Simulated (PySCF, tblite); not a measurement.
Isomers of C8H9OP. Calculated harmonic vibrations of the isolated species, GFN2-xTB (tblite), most abundant isotopes, no scaling. Against measured fundamentals such values can be off by several per cent, at times by over 20. Modes of hydrogen on phosphorus can be 10 to 20 % off. One conformer each.

Electronic energies: PBE0/pcSseg-1 single points on the GFN2-xTB geometries (PySCF, gas phase).

```csv
SMILES,"electronic energy, lowest = 0 (kcal/mol)"
CC(=O)c1ccpcc1C,0.0
C=Cc1pcoc1C1CC1,39.2
C#CCP1(=O)C=CCC=C1,49.1
O=[P@@H]1C[C@@H]1c1ccccc1,13.5
```

**Question.** How do GFN2-xTB zero-point energies change the relative energies?

**Answer.** 
| SMILES | ZPE (kcal/mol) | of it from modes above 1550 cm⁻¹ | electronic (kcal/mol) | with ZPE, lowest = 0 (kcal/mol) | lowest mode (cm⁻¹) | rings |
| --- | --- | --- | --- | --- | --- | --- |
| CC(=O)c1ccpcc1C | 91.3 | 41.5 | 0.0 | 0.0 | 41 | 1 |
| O=[P@@H]1C[C@@H]1c1ccccc1 | 90.7 | 43.1 | 13.5 | 12.8 | 48 | 2 |
| C=Cc1pcoc1C1CC1 | 91.7 | 42.2 | 39.2 | 39.6 | 32 | 2 |
| C#CCP1(=O)C=CCC=C1 | 89.0 | 47.1 | 49.1 | 46.7 | 38 | 1 |

The zero-point energies span 2.7 kcal/mol, from `C#CCP1(=O)C=CCC=C1` to `C=Cc1pcoc1C1CC1`. The order is unchanged.

**Question.** And how do the electronic energies of GFN2-xTB itself compare?

**Answer.** `CC(=O)c1ccpcc1C` 14.4; `O=[P@@H]1C[C@@H]1c1ccccc1` 0.0; `C=Cc1pcoc1C1CC1` 31.1; `C#CCP1(=O)C=CCC=C1` 32.3 kcal/mol, lowest = 0. Against the energies above, taken from the same isomer `CC(=O)c1ccpcc1C`, the largest difference is 31.2 kcal/mol.

**Question.** What do entropy and thermal enthalpy add at 298.15 K and 1 bar (rigid rotor, harmonic oscillator, one conformer each)?

**Answer.** 
| SMILES | point group | symmetry number | S (cal/(mol K)) | H − H(0) (kcal/mol) | ZPE + H − H(0) − TS (kcal/mol) |
| --- | --- | --- | --- | --- | --- |
| CC(=O)c1ccpcc1C | C1 | 1 | 100.0 | 7.05 | 68.6 |
| O=[P@@H]1C[C@@H]1c1ccccc1 | C1 | 1 | 94.5 | 6.31 | 68.9 |
| C=Cc1pcoc1C1CC1 | C1 | 1 | 99.1 | 6.73 | 68.9 |
| C#CCP1(=O)C=CCC=C1 | Cs | 1 | 101.9 | 7.34 | 66.0 |

Wall time of the runs with 19 atoms in the input, where recorded: PBE0/pcSseg-1 NMR shielding in PySCF (4 runs), 44 to 61 s each. They ran on one thread of Arm Neoverse V1 or Intel Xeon Platinum 8488C (where recorded). Some hosts were shared, so the times are rough.
